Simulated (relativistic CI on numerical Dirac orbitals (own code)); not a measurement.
Calculated at this level of theory: Dirac-Coulomb-Breit CI, orbitals from a KLI potential per configuration, model QED, unscaled Slater integrals (own radial code, finite nucleus).

The strongest absorption lines from the ground level of an ion, among the configurations computed and to levels below about 102 eV (vacuum wavelength in nm, gf): 12.208 (0.78), 12.922 (0.15), 13.233 (0.18), 13.436 (0.44), 13.705 (0.61), 14.213 (0.3), 14.296 (0.54), 14.463 (0.21).

Problem. Which ion is it?
A. At14+
B. Ac18+
C. At16+
D. Tl10+

Solution. A. At14+ has 71 electrons and the ground level 5s2 5p6 5d3 4F_3/2; the strongest line goes to 5s2 5p6 5d2 5f 4F°_5/2. The pattern of lines fixes the number of electrons, and along that sequence the line energies rise steadily with the charge (about as its square where n changes within one kind of shell, about linearly where n is kept but much faster in heavy ions where fine structure, which grows about as Z⁴, sets the gap, and irregularly where shells cross), which fixes Z. Configurations outside the model, such as inner-shell arrays, can give stronger lines. At this charge energies of transitions that change n are usually good to better than 1 %, and those within a shell (Δn = 0) to a few per cent. Terms inside the open d or f shell come out 10 to 20 % too wide with unscaled integrals. Levels and lines within the n = 5 or 6 shells can be off by up to 10 % or somewhat more, and those that change n by about 2 %, since core polarisation is missing.

LS names give the leading component of a level, which can be under half, so a name can repeat, a term be missing and a line seem to break the LS rules.

The calculation behind this took 5.5 s of wall time on one thread of Arm Neoverse N1. The host was shared with other jobs, which can slow a run.
